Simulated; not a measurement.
Species: U3+. Configuration: [Hg] 5f3 6p4 6d2 (not the ground configuration). Calculated with a radial shooting solver on a logarithmic mesh with Libxc functionals: scalar-relativistic Kohn-Sham, LDA (Slater exchange, Perdew-Zunger correlation), spin-polarised, spherical densities, point nucleus; open shells are filled with parallel spins first (spin-orbit coupling, left out, can overturn this in heavy ions).

Local quantities along the radius. ELF = 1/(1 + alpha^2) is the electron localisation function; alpha = (tau - tau_W)/tau_unif compares the Pauli kinetic energy density with that of the uniform gas (summed over spins); -r V(r) is the screened charge that the Kohn-Sham potential of spin up presents (atomic units). tau is taken from the large components.

r (bohr),ELF,alpha,-r V(r)
0.0008664,1.000,0.01952,91.44
0.001184,0.999,0.02250,91.24
0.001617,0.999,0.02701,90.95
0.002209,0.999,0.03420,90.56
0.003018,0.998,0.04641,90.03
0.00409,0.995,0.06812,89.35
0.005588,0.987,0.1129,88.42
0.007634,0.956,0.2142,87.21
0.01043,0.825,0.4604,85.63
0.01425,0.509,0.9831,83.61
0.01931,0.335,1.409,81.13
0.02638,0.488,1.024,77.95
0.03604,0.720,0.6235,74.02
0.04923,0.685,0.6778,69.28
0.06726,0.389,1.253,63.69
0.09189,0.470,1.061,57.27
0.1245,0.705,0.6472,50.33
0.1701,0.445,1.117,42.74
0.2324,0.408,1.206,34.94
0.3175,0.716,0.6298,27.37
0.4338,0.466,1.070,20.82
0.5926,0.401,1.223,15.46
0.8032,0.650,0.7340,11.24
1.097,0.412,1.194,8.037
1.499,0.475,1.051,5.966
2.048,0.540,0.9226,4.729
2.798,0.270,1.645,4.032
3.822,0.053,4.224,3.605
5.18,0.003,17.67,3.298
7.077,0.000,192.6,3.097

On this mesh the ELF has minima near r = 0.019, 0.078, 0.20, 0.50, 1.3 bohr, which separate the shells, and maxima near 0.042 (0.74), 0.12 (0.70), 0.32 (0.72), 0.80 (0.65), 1.7 (0.56).

Timing: the run behind this took 0.39 s on one thread of Arm Neoverse V2. The host was shared, so the time is rough.
